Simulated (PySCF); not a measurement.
Isomers of C4H7FO2Si, one GFN2-xTB conformer each. Single-point energies are computed at PBE0/pcSseg-1 (PySCF, gas phase, no added dispersion term), electronic only.

Question: Rank them by PBE0/pcSseg-1 energy, lowest first (kJ/mol).
A. `[CH3:1][CH2:2][Si:3]([F:4])([CH:5]=[O:6])[CH:7]=[O:8]` with C1–C2–Si3–F4 -179°, C2–Si3–C5–O6 45°, C2–Si3–C7–O8 -41°
B. `[CH3:1][SiH2:2][C:3]([F:4])([CH:5]=[O:6])[CH:7]=[O:8]` with C1–Si2–C3–F4 -179°, Si2–C3–C5–O6 -70°, Si2–C3–C7–O8 -96°
C. `[O:1]=[CH:2][C:3]([F:4])([CH:5]=[O:6])[CH2:7][SiH3:8]` with O1–C2–C3–F4 -163°, C2–C3–C5–O6 -63°, C2–C3–C7–Si8 42°
D. `[CH3:1][O:2][C@H:3]1[CH:4]=[C:5]([F:6])[SiH2:7][O:8]1` with C1–O2–C3–C4 176°
E. `[CH3:1][O:2][C@@:3]1([F:4])[SiH2:5][C@H:6]1[CH:7]=[O:8]` with C1–O2–C3–F4 65°, Si5–C6–C7–O8 30°
F. `[CH3:1][C:2]1=[C:3]([O:4][SiH2:5][OH:6])[C@H:7]1[F:8]` with C2–C3–O4–Si5 165°, C3–O4–Si5–O6 -16°, O4–Si5–O6–H -23°
G. `[F:1][C:2]1=[CH:3][O:4][SiH2:5][O:6][CH2:7][CH2:8]1` with C2–C3–O4–Si5 22°, C3–O4–Si5–O6 -16°, O4–Si5–O6–C7 30°, Si5–O6–C7–C8 -65°
H. `[CH2:1]=[CH:2][C:3](=[O:4])[Si@@H:5]([F:6])[O:7][CH3:8]` with C1–C2–C3–O4 0°, C2–C3–Si5–F6 -78°, C3–Si5–O7–C8 -172°

Answer: H (0.0), G (54.3), A (72.5), F (154.6), D (170.2), B (214.6), C (249.4), E (342.6).

As drawn, the lowest has an Si–O bond, an Si–F bond and a C=C bond outside aromatic rings, which the highest lacks; the highest has a three-membered ring, which the lowest lacks. GFN2-xTB itself gives, in the same order: 113.4, 0.0, 334.5, 146.4, 176.8, 371.7, 365.6, 414.3. GFN2-xTB puts FC1=CO[SiH2]OCC1 lowest instead; measured from each level's own lowest isomer, the values differ by up to 262.0 kJ/mol (CC[Si](F)(C=O)C=O: 334.5 against 72.5).

Q: Which frontier levels, dipoles and rotational constants go with these structures?

A: 
```csv
SMILES,"HOMO (eV, PBE0/pcSseg-1)",LUMO (eV),dipole (D),"A, B, C (MHz)"
C=CC(=O)[Si@@H](F)OC,-7.08,-2.23,3.25,"2727, 1045, 898.9"
FC1=CO[SiH2]OCC1,-6.57,0.51,1.22,"3016, 1426, 1016"
CC[Si](F)(C=O)C=O,-7.07,-2.44,2.07,"1507, 1416, 1234"
CC1=C(O[SiH2]O)[C@H]1F,-7.26,0.64,1.75,"3123, 1080, 840.4"
CO[C@H]1C=C(F)[SiH2]O1,-7.76,-0.25,1.43,"3301, 1195, 942.3"
C[SiH2]C(F)(C=O)C=O,-7.70,-1.57,3.02,"1858, 1463, 1257"
O=CC(F)(C=O)C[SiH3],-8.01,-2.28,2.51,"2163, 1402, 1313"
CO[C@@]1(F)[SiH2][C@H]1C=O,-7.10,-1.15,1.87,"2015, 1849, 1223"
```

Cost: 8 timed runs behind this (PBE0/pcSseg-1 NMR shielding; inputs of 15 atoms) needed 37 to 70 s of wall time each (median 49 s), on one thread of various AMD EPYC, Arm Neoverse and Intel Xeon processors. The hosts were shared, so the times are rough.
